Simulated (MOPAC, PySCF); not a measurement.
C$_{9}$H$_{10}$SSi, SMILES `Cc1ccc([SiH3])c2ccsc12`, neutral singlet in the gas phase. 

Cartesian coordinates (Å):
```xyz
21

C      3.2076     0.0416    -0.0789
C      1.7349    -0.2570    -0.0424
C      1.2313    -1.5576    -0.0311
C     -0.1518    -1.8164     0.0022
C     -1.0981    -0.7883     0.0261
Si    -2.9359    -1.1737     0.0713
C     -0.6119     0.5459     0.0154
C     -1.3536     1.7834     0.0346
C     -0.5523     2.8856     0.0158
S      1.1482     2.4975    -0.0262
C      0.7868     0.7824    -0.0186
H      3.8057    -0.8803    -0.0851
H      3.5105     0.6433     0.7949
H      3.4693     0.6285    -0.9758
H      1.9327    -2.3959    -0.0487
H     -0.4857    -2.8574     0.0095
H     -3.6404    -0.5922    -1.1105
H     -3.1147    -2.6538     0.0679
H     -3.5786    -0.6054     1.2941
H     -2.4428     1.8397     0.0612
H     -0.8612     3.9301     0.0241
```
Charge 0, spin multiplicity 1.

All levels are single points at this geometry (B3LYP-D3(BJ)/def2-SVP); Pople sets use spherical d functions. Orbital energies aren't observables, and empty levels follow the basis.

```
level                          HOMO (eV)  LUMO (eV)  gap (eV)  dipole (D)  vertical IE, Delta-SCF (eV)
-----------------------------  ---------  ---------  --------  ----------  ---------------------------
M06-2X/def2-TZVP in PySCF          -7.38      -0.39      6.99        0.72                         8.19
PBE-D3(BJ)/def2-TZVP in PySCF      -5.49      -1.94      3.55        1.00                         7.78
B3LYP/6-31G* in PySCF              -5.94      -0.91      5.02        0.75                         7.71
HF/3-21G in PySCF                  -8.21       2.55     10.76        0.49                            –
AM1 in MOPAC                       -8.46      -0.28      8.18        0.25                            –
PM6 in MOPAC                       -8.52      -0.50      8.02        0.75                            –
```
